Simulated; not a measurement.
Results of a calculation; reference values are marked as such.
Species: S IV. Configuration: [Ne] 3s2 3p1 (the NIST ground configuration).

Level of theory: scalar-relativistic Kohn-Sham, TASK exchange with Perdew-Wang LDA correlation, spin-polarised, spherical densities, finite nucleus; open shells are filled with parallel spins first; meta-GGA in the generalised Kohn-Sham scheme; Fermi nuclear charge, rms radius 3.2611 fm (a radial shooting solver on a logarithmic mesh with Libxc functionals).

Energy parts (hartree):
total: -396.54008
kinetic: 397.83602
electron-nucleus: -925.87952
Hartree: 155.85071
exchange-correlation: -24.34729

Orbitals (lengths in bohr, moments of r in powers of bohr):
| orbital | occ. | eigenvalue (hartree) | <r^2> | <r> |
|---|---|---|---|---|
| 1s up | 1 | -90.57493 | 0.01270 | 0.09709 |
| 1s down | 1 | -90.56423 | 0.01270 | 0.09708 |
| 2s up | 1 | -9.55218 | 0.2709 | 0.4771 |
| 2s down | 1 | -9.54538 | 0.2704 | 0.4769 |
| 2p up | 3 | -7.46253 | 0.2414 | 0.4396 |
| 2p down | 3 | -7.44946 | 0.2407 | 0.4392 |
| 3s up | 1 | -1.99263 | 2.695 | 1.538 |
| 3s down | 1 | -1.89369 | 2.741 | 1.551 |
| 3p up | 1 | -1.51509 | 3.156 | 1.657 |

The highest occupied level is 3p up at -41.228 eV. The spin density at the nucleus is 0.0268 e/bohr^3 (1s -0.3032, 2s 0.1348, 3s 0.1952). For comparison, the ionisation energy in NIST's Atomic Spectra Database is 47.22 eV (semi-empirical). In exact Kohn-Sham theory the highest level is minus the ionisation energy, but local and semilocal functionals leave it too shallow, through self-interaction and a potential that decays too fast; potentials with the right tail come closer. Spin moment in Bohr magnetons: 1. The density falls to 0.001 e/bohr^3 at r = 3.10 bohr.

Empty levels of this run are not shown, since the potential may be unsettled where no density lies.

Timing: the calculation behind this took 1 s of wall time on one thread (processor not recorded).
